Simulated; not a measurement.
Species: Bh3+. Configuration: [Hg] 5f14 6p5 6d4 7p1 (not the ground configuration).

Method: non-relativistic Kohn-Sham, r2SCAN, spin-polarised, spherical densities, point nucleus; open shells are filled with parallel spins first (spin-orbit coupling, left out, can overturn this in heavy ions); meta-GGA in the generalised Kohn-Sham scheme; relativity is left out, which matters for an element this heavy; computed with a radial shooting solver on a logarithmic mesh with Libxc functionals.

Energy parts (hartree):
total: -36736.5060
kinetic: 36730.2998
electron-nucleus: -87008.8089
Hartree: 14099.6344
exchange-correlation: -557.6314

Orbitals (lengths in bohr, moments of r in powers of bohr):
orbital  occ.  eigenvalue (hartree)       <r^4>
1s up       1             -5057.505   1.784e-07
1s down     1             -5057.502   1.784e-07
2s up       1             -906.9437  0.00002723
2s down     1             -906.9335  0.00002723
2p up       3             -881.6518  0.00001674
2p down     3             -881.6424  0.00001674
3s up       1             -241.6969   0.0008352
3s down     1             -241.6949   0.0008352
3p up       3             -228.9342   0.0007140
3p down     3             -228.9313   0.0007139
3d up       5             -205.1033   0.0004419
3d down     5             -205.0968   0.0004419
4s up       1             -67.28765     0.01438
4s down     1             -67.28342     0.01438
4p up       3             -61.05772     0.01435
4p down     3             -61.05193     0.01434
4d up       5             -49.37789     0.01383
4d down     5             -49.36961     0.01382
4f up       7             -33.00776     0.01160
4f down     7             -32.99953     0.01160
5s up       1             -16.64406      0.2171
5s down     1             -16.62723      0.2171
5p up       3             -13.97693      0.2486
5p down     3             -13.96059      0.2482
5d up       5              -9.17278      0.3464
5d down     5              -9.15518      0.3435
6s up       1              -3.51991       4.834
6s down     1              -3.36898       4.648
5f up       7              -3.20466      0.9071
5f down     7              -3.17053      0.8550
6p up       3              -2.69546       6.989
6p down     2              -2.53013       6.715
6d up       4              -1.41787       19.47
6d down     0              -1.22992       19.69
7s up       0              -1.01262       118.3
7p up       1              -0.80011       194.6
6f up       0              -0.44925       332.1

The highest occupied level is 7p up at -21.772 eV. The configuration is held as typed, so some empty levels lie below it. The density falls to 0.001 e/bohr^3 at r = 4.26 bohr. The electron density at the nucleus is 8.886e+05 e/bohr^3. Virial ratio -V/T = 2.00017. Summed over all electrons, <r^2> = 62.15 bohr^2, which gives a Langevin (diamagnetic) susceptibility term of -49.2 x 10^-6 cm^3/mol.

The run behind this took 0.38 s (wall time) on one thread (processor not recorded).
